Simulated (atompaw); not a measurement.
# Scattering properties, PAW (atompaw) potential for Cr (Z = 24)

- Element: chromium
- Generator: atompaw 4.2.0.5
- Type: PAW
- Functional: LDA (PW92)
- Relativity: scalar-relativistic
- Frozen core: [Ar]
- Valence charge: 6
- Reference configuration: 3d5 4s1 4p0
- Partial waves: 4s (bound): rc 2.10 bohr; 4s channel at 1.5 Ry: rc 3.00 bohr; 4p (bound, empty): rc 3.00 bohr; 4p channel at 1.5 Ry: rc 3.00 bohr; 3d (bound): rc 2.20 bohr; 3d channel at 2.7 Ry: rc 2.20 bohr
- Local potential: ultrasoft scheme with l = 3 at 0 Ry, radius 2.05 bohr
- Core correction: smooth core density matched at 2.80 bohr
- Augmentation charge: sinc compensation charge, radius 2.95 bohr; PAW radius 3.00 bohr; waves and projectors: custom polynom2 7 10 vanderbiltortho

The phase is arctan(r·u′/u) with u = r·R(r), unwrapped; energies in Ry, scanned from -2 to 5 Ry. A pole is an energy at which the radial function vanishes at the test radius. The pseudo phase is shifted by a multiple of π to meet the all-electron one at the reference energy, and phase errors are pseudo minus all-electron; the curves can meet again beyond the range given. Levels narrower than the energy grid can be missing from the lists of poles.

For each channel, where are the poles, and over which energies does the pseudopotential scatter like the atom?

```
channel  radius (bohr)  reference energy (Ry)  poles, all-electron  poles, pseudo  unbroken range about the reference energy with phases within 0.05 rad  phase error 1 Ry above the reference energy (rad)
      s           3.01                  -0.31                 1.01     1.00, 1.86                                                              below 1.8                                             -0.003
      p           3.01                  -0.08                 1.79     1.79, 4.75                                                              below 3.3                                             -0.000
      d           3.01                  -0.23          -0.10, 3.20    -0.10, 3.21                                                              below 1.2                                             +0.017
```

Phases in the s channel:

```
E (Ry)  all-electron  pseudo
 -2.00         1.282   1.276
 -1.52         1.211   1.205
 -1.04         1.057   1.052
 -0.56         0.517   0.514
 -0.08        -0.936  -0.938
  0.40        -1.396  -1.399
  0.88        -1.545  -1.547
  1.36        -1.630  -1.630
  1.84        -1.701  -1.801
  2.32        -1.785  -4.897
  2.80        -1.924  -4.994
  3.28        -2.284  -5.181
  3.76        -3.501  -5.790
  4.24        -4.262  -7.104
  4.72        -4.476  -7.545
```

The atompaw run behind this took 5.3 s of wall time on one thread (processor not recorded).
